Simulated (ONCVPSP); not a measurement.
**neptunium: ONCV pseudisation with LDA (Perdew-Zunger), scalar-relativistic reference atom.**

The input file (ONCVPSP 4.0.1):

```
# ATOM AND REFERENCE CONFIGURATION
# atsym  z   nc   nv     iexc    psfile
  Np 93.00   13    6        3      upf
#
#   n    l    f
    1    0    2.00
    2    0    2.00
    2    1    6.00
    3    0    2.00
    3    1    6.00
    3    2   10.00
    4    0    2.00
    4    1    6.00
    4    2   10.00
    4    3   14.00
    5    0    2.00
    5    1    6.00
    5    2   10.00
    5    3    4.00
    6    0    2.00
    6    1    6.00
    6    2    1.00
    7    0    1.75
    7    1    0.25
#
# PSEUDOPOTENTIAL AND OPTIMIZATION
# lmax
    3
#
#   l,   rc,      ep,       ncon, nbas, qcut
    0    2.45    0.00    4    8    4.50
    1    3.15    0.00    4    7    3.70
    2    3.00    0.00    3    7    3.00
    3    1.95    0.00    4    8    7.30
#
# LOCAL POTENTIAL
# lloc, lpopt,  rc(5),   dvloc0
    3    5    1.95    0.00
#
# VANDERBILT-KLEINMAN-BYLANDER PROJECTORs
# l, nproj, debl
    0    2    1.70
    1    2    1.30
    2    2    2.70
    3    0    3.50
#
# MODEL CORE CHARGE
# icmod, fcfact, rcfact
    0    0.00    0.00
#
# LOG DERIVATIVE ANALYSIS
# epsh1, epsh2, depsh
   -3.00    5.00    0.02
#
# OUTPUT GRID
# rlmax, drl
    6.00    0.01
#
# TEST CONFIGURATIONS
# ncnf
    4
# nvcnf
#   n    l    f
    6
    5    3    4.00
    6    0    2.00
    6    1    6.00
    6    2    1.00
    7    0    2.00
    7    1    0.00
#
    6
    5    3    4.00
    6    0    2.00
    6    1    6.00
    6    2    1.00
    7    0    1.00
    7    1    0.00
#
    6
    5    3    4.00
    6    0    2.00
    6    1    6.00
    6    2    1.00
    7    0    0.00
    7    1    0.00
#
    6
    5    3    4.00
    6    0    2.00
    6    1    6.00
    6    2    1.00
    7    0    1.00
    7    1    1.00
#
```

Command:

```bash
oncvpsp.x < Np.dat > Np.out
```

The program printed (shortened: citation, most of the input echo, consistency checks and plot data are left out):

```
ONCVPSP  (Optimized Norm-Conservinng Vanderbilt PSeudopotential)
scalar-relativistic version 4.0.1

#   n    l    f        energy (Ha)
    1    0    2.00    -4.3784027E+03
    2    0    2.00    -8.2212958E+02
    2    1    6.00    -6.8015868E+02
    3    0    2.00    -2.0834580E+02
    3    1    6.00    -1.6907168E+02
    3    2   10.00    -1.3565537E+02
    4    0    2.00    -5.3452665E+01
    4    1    6.00    -4.0635322E+01
    4    2   10.00    -2.7970715E+01
    4    3   14.00    -1.4608246E+01
    5    0    2.00    -1.1998017E+01
    5    1    6.00    -7.9997936E+00
    5    2   10.00    -3.8604246E+00
    5    3    4.00    -1.7573864E-01
    6    0    2.00    -1.8580527E+00
    6    1    6.00    -9.0039308E-01
    6    2    1.00    -9.9824540E-02
    7    0    1.75    -1.7358115E-01
    7    1    0.25    -5.1775205E-02

Reference configufation results
  iterations    30
  all-electron total energy (Ha)   -2.87530327D+04

Begin loop to  construct optimized pseudo wave functions
and semi-local pseudopoentials for all angular momenta

Calculating optimized projector #   1

 for l=   0

    Fraction of norm inside rc  0.973752
    Optimizing pswf for qcut=   4.51 a_B^-1,  ecut=  10.15 Ha
    Residual kinetic energy error=  2.23D-05 Ha

    Energy error per electron        Cutoff
         Ha          eV             Ha
         0.01000     0.27211        4.59
         0.00100     0.02721        7.30
         0.00010     0.00272        9.09
         0.00001     0.00027       17.60

Calculating optimized projector #   2

 for l=   0

    Fraction of norm inside rc  0.103229
    Optimizing pswf for qcut=   4.51 a_B^-1,  ecut=  10.15 Ha
    Residual kinetic energy error=  4.46D-05 Ha

    Energy error per electron        Cutoff
         Ha          eV             Ha
         0.01000     0.27211        2.71
         0.00100     0.02721        7.30
         0.00010     0.00272        9.45
         0.00001     0.00027       21.26

Calculating optimized projector #   1

 for l=   1

    Fraction of norm inside rc  0.973720
    Optimizing pswf for qcut=   3.70 a_B^-1,  ecut=   6.86 Ha
    Residual kinetic energy error=  1.08D-05 Ha

    Energy error per electron        Cutoff
         Ha          eV             Ha
         0.01000     0.27211        3.85
         0.00100     0.02721        5.01
         0.00010     0.00272        6.02
         0.00001     0.00027        7.61

Calculating optimized projector #   2

 for l=   1

    Fraction of norm inside rc  0.063354
    Optimizing pswf for qcut=   3.70 a_B^-1,  ecut=   6.86 Ha
    Residual kinetic energy error=  1.55D-06 Ha

    Energy error per electron        Cutoff
         Ha          eV             Ha
         0.01000     0.27211        2.57
         0.00100     0.02721        3.94
         0.00010     0.00272        5.02
         0.00001     0.00027        5.96

   Wellstate for l =  2  n =  9
     eigenvalue =   2.6002
     asymptotic potential =   3.1002
     half-point radius =  5.1984

Calculating optimized projector #   1

 for l=   2

    Fraction of norm inside rc  0.527377
    Optimizing pswf for qcut=   3.00 a_B^-1,  ecut=   4.50 Ha
    Residual kinetic energy error=  8.22D-04 Ha

    Energy error per electron        Cutoff
         Ha          eV             Ha
         0.01000     0.27211        3.24
         0.00100     0.02721        4.40
         0.00010     0.00272       14.24
         0.00001     0.00027       26.38

Calculating optimized projector #   2

 for l=   2

    Fraction of norm inside rc  0.204926
    Optimizing pswf for qcut=   3.00 a_B^-1,  ecut=   4.50 Ha
    Residual kinetic energy error=  8.44D-02 Ha

    Energy error per electron        Cutoff
         Ha          eV             Ha
         0.01000     0.27211        5.45
         0.00100     0.02721       11.15
         0.00010     0.00272       26.24
         0.00001     0.00027       38.30

Calculating optimized projector #   1

 for l=   3

    Fraction of norm inside rc  0.826505
    Optimizing pswf for qcut=   7.30 a_B^-1,  ecut=  26.65 Ha
    Residual kinetic energy error=  6.52D-04 Ha

    Energy error per electron        Cutoff
         Ha          eV             Ha
         0.01000     0.27211       22.21
         0.00100     0.02721       26.36
         0.00010     0.00272       64.30
         0.00001     0.00027       81.44

Construct Vanderbilt / Kleinmman-Bylander projectors

B matrix Hermiticity error, ll=   0
   1   2    1.7296E-04

  Orthonormal projector coefficients  7.0467E+01  6.8825E+00

B matrix Hermiticity error, ll=   1
   1   2    4.3537E-05

  Orthonormal projector coefficients  8.3460E+00  5.9925E+00

B matrix Hermiticity error, ll=   2
   1   2    1.1876E-04

  Orthonormal projector coefficients  6.3093E+00 -2.5970E+00

Pseudoatom total energy  -60.922697

Diagnostic tests using Vanderbilt-Kleinman-Bylander pseudopotentials
  1 or more projectors used as specified by nproj input data

   l    rcore       rmatch      e in        delta e   norm test  slope test

   0   2.4631284   2.5379143  -1.8580527   0.0000005   1.0001508   1.0001404
   0   2.4631284   2.5379143  -0.1735811   0.0000010   1.0000230   1.0000194

   1   3.1666658   3.2628127  -0.9003931   0.0000003   1.0000776   1.0000743
   1   3.1666658   3.2628127  -0.0517752   0.0000004   1.0000149   1.0000127

   2   3.0006850   3.0917923  -0.0998245  -0.0000249   0.9999833   0.9996654
   2   3.0006850   3.0917923   2.6001755  -0.0000534   1.0007194   1.0007194

   3   1.9505891   2.0098132  -0.1757386   0.0000001   1.0000004   1.0000010

 Testing for bound ghosts
   n   l    E NL Schr. Eq   E Basis Diag.   E Cutoff

   1   0       -1.858052       -1.857664     43.74
   2   0       -0.173580       -0.162182     43.74

   2   1       -0.900393       -0.898340     22.46
   3   1       -0.051775       -0.037347     22.46

   3   2       -0.099849       -0.098029     28.62

 Testing for highly-localized positive-energy ghosts
       l    <radius>/rc     E Basis Diag.   E Cutoff

       0        0.437166       69.859734     43.74  WARNING - GHOST(+)

       2        0.290500        2.286443     28.62  WARNING - GHOST(+)

Test configuration 0

   n   l     f        eae           eps        diff
   1   0  2.0000-4378.40269905
   2   0  2.0000 -822.12957781
   2   1  6.0000 -680.15868176
   3   0  2.0000 -208.34580380
   3   1  6.0000 -169.07168048
   3   2 10.0000 -135.65537441
   4   0  2.0000  -53.45266496
   4   1  6.0000  -40.63532238
   4   2 10.0000  -27.97071529
   4   3 14.0000  -14.60824623
   5   0  2.0000  -11.99801689
   5   1  6.0000   -7.99979364
   5   2 10.0000   -3.86042455
   5   3  4.0000   -0.17573864   -0.17573855    8.74D-08
   6   0  2.0000   -1.85805274   -1.85805224    4.93D-07
   6   1  6.0000   -0.90039308   -0.90039280    2.87D-07
   6   2  1.0000   -0.09982454   -0.09984943   -2.49D-05
   7   0  1.7500   -0.17358115   -0.17358016    9.86D-07
   7   1  0.2500   -0.05177520   -0.05177478    4.25D-07

    Total energies and differences
      AE_ref= -2.87530327D+04  AE_tst= -2.87530327D+04  dif=  0.00D+00
      PS_ref= -6.09226975D+01  PS_tst= -6.09226975D+01  dif=  5.90D-13
      PSP excitation error= -5.90D-13

Test configuration 1

   n   l     f        eae           eps        diff
   1   0  2.0000-4378.38881178
   2   0  2.0000 -822.11581221
   2   1  6.0000 -680.14491927
   3   0  2.0000 -208.33208383
   3   1  6.0000 -169.05796110
   3   2 10.0000 -135.64165650
   4   0  2.0000  -53.43891729
   4   1  6.0000  -40.62157280
   4   2 10.0000  -27.95696722
   4   3 14.0000  -14.59450520
   5   0  2.0000  -11.98426948
   5   1  6.0000   -7.98603646
   5   2 10.0000   -3.84664513
   5   3  4.0000   -0.16204357   -0.16195251    9.11D-05
   6   0  2.0000   -1.84410940   -1.84400865    1.01D-04
   6   1  6.0000   -0.88660060   -0.88660537   -4.77D-06
   6   2  1.0000   -0.08892339   -0.08896590   -4.25D-05
   7   0  2.0000   -0.16460615   -0.16459791    8.24D-06

    Total energies and differences
      AE_ref= -2.87530327D+04  AE_tst= -2.87530629D+04  dif= -3.02D-02
      PS_ref= -6.09226975D+01  PS_tst= -6.09529117D+01  dif= -3.02D-02
      PSP excitation error=  1.47D-05

Test configuration 2

   n   l     f        eae           eps        diff
   1   0  2.0000-4378.61908096
   2   0  2.0000 -822.34511334
   2   1  6.0000 -680.37423929
   3   0  2.0000 -208.56099102
   3   1  6.0000 -169.28686855
   3   2 10.0000 -135.87054611
   4   0  2.0000  -53.66792501
   4   1  6.0000  -40.85058822
   4   2 10.0000  -28.18596752
   4   3 14.0000  -14.82346040
   5   0  2.0000  -12.21319625
   5   1  6.0000   -8.21500996
   5   2 10.0000   -4.07571805
   5   3  4.0000   -0.39055763   -0.39116883   -6.11D-04
   6   0  2.0000   -2.07386659   -2.07458173   -7.15D-04
   6   1  6.0000   -1.11570508   -1.11586585   -1.61D-04
   6   2  1.0000   -0.29881942   -0.29878542    3.40D-05
   7   0  1.0000   -0.35766342   -0.35770811   -4.47D-05

    Total energies and differences
      AE_ref= -2.87530327D+04  AE_tst= -2.87528039D+04  dif=  2.29D-01
      PS_ref= -6.09226975D+01  PS_tst= -6.06937369D+01  dif=  2.29D-01
      PSP excitation error= -1.43D-04

Test configuration 3

   n   l     f        eae           eps        diff
   1   0  2.0000-4378.88444674
   2   0  2.0000 -822.60909835
   2   1  6.0000 -680.63824979
   3   0  2.0000 -208.82428739
   3   1  6.0000 -169.55016208
   3   2 10.0000 -136.13383263
   4   0  2.0000  -53.93130849
   4   1  6.0000  -41.11397441
   4   2 10.0000  -28.44932830
   4   3 14.0000  -15.08674750
   5   0  2.0000  -12.47630759
   5   1  6.0000   -8.47814709
   5   2 10.0000   -4.33893514
   5   3  4.0000   -0.65213882   -0.65378512   -1.65D-03
   6   0  2.0000   -2.33740634   -2.33933260   -1.93D-03
   6   1  6.0000   -1.37706967   -1.37753701   -4.67D-04
   6   2  1.0000   -0.53485715   -0.53469156    1.66D-04

    Total energies and differences
      AE_ref= -2.87530327D+04  AE_tst= -2.87523425D+04  dif=  6.90D-01
      PS_ref= -6.09226975D+01  PS_tst= -6.02319408D+01  dif=  6.91D-01
      PSP excitation error= -4.85D-04

Test configuration 4

   n   l     f        eae           eps        diff
   1   0  2.0000-4378.44225578
   2   0  2.0000 -822.16877284
   2   1  6.0000 -680.19786478
   3   0  2.0000 -208.38486864
   3   1  6.0000 -169.11074310
   3   2 10.0000 -135.69443290
   4   0  2.0000  -53.49181531
   4   1  6.0000  -40.67447811
   4   2 10.0000  -28.00986635
   4   3 14.0000  -14.64737622
   5   0  2.0000  -12.03716031
   5   1  6.0000   -8.03896318
   5   2 10.0000   -3.89965480
   5   3  4.0000   -0.21465679   -0.21493501   -2.78D-04
   6   0  2.0000   -1.89772888   -1.89804304   -3.14D-04
   6   1  6.0000   -0.93951845   -0.93950776    1.07D-05
   6   2  1.0000   -0.13036783   -0.13033537    3.25D-05
   7   0  1.0000   -0.19814407   -0.19817261   -2.85D-05
   7   1  1.0000   -0.06937426   -0.06937529   -1.03D-06

    Total energies and differences
      AE_ref= -2.87530327D+04  AE_tst= -2.87529389D+04  dif=  9.39D-02
      PS_ref= -6.09226975D+01  PS_tst= -6.08287715D+01  dif=  9.39D-02
      PSP excitation error= -5.51D-05
```

The run took about 11 s on one core of a shared server CPU.
